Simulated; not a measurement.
Telling isomers of C4H7B apart by their spectra

These gas-phase data were calculated for one isomer of C4H7B at PBE0-D3(BJ)/def2-SVP (harmonic, unscaled wavenumbers; equilibrium rotational constants with average atomic masses):

| Property | Result |
| --- | --- |
| rotational constants | 7.88, 7.129, 3.922 GHz |
| all wavenumbers above 1500 cm⁻¹ | 3218, 3164, 3108, 3083, 3065, 3044, 2620, 1626 |

Candidates:

(1) `B1C=CCC1`, a singlet
(2) `B/C=C\C=C`, a singlet

**Question.** Assign the data to one candidate and say why.

**Answer.** Candidate (1). 1 mode lies between 2350 and 2900 cm⁻¹, one for each B–H bond, while (2) has 2.

The same quantities for all candidates:

```tsv
	rotational constants (GHz)	wavenumbers above 1500 cm⁻¹	E above the lowest, PBE0-D3(BJ)/def2-SVP (kcal/mol)
(1)	7.88, 7.129, 3.922	3218, 3164, 3108, 3083, 3065, 3044, 2620, 1626	0.0
(2)	16.45, 2.802, 2.394	3271, 3213, 3174, 3164, 3138, 2656, 2571, 1716, 1637	31.5
```

Harmonic stretches to hydrogen usually lie a few per cent above observed fundamentals. Each candidate is one conformer. Programs: an electronic-structure code.

Cost: 4 timed runs behind this (inputs of 12 atoms) needed 15 s to 2.6 min of wall time each, on 2 threads of Intel Xeon at 2.7 GHz. Launch command: `dft run input.yaml --threads 2 --pin off --max-ram 4350MiB --events-out events.jsonl --progress --plain --runs-dir runs`. The hosts were shared with other jobs. The program was a development build.
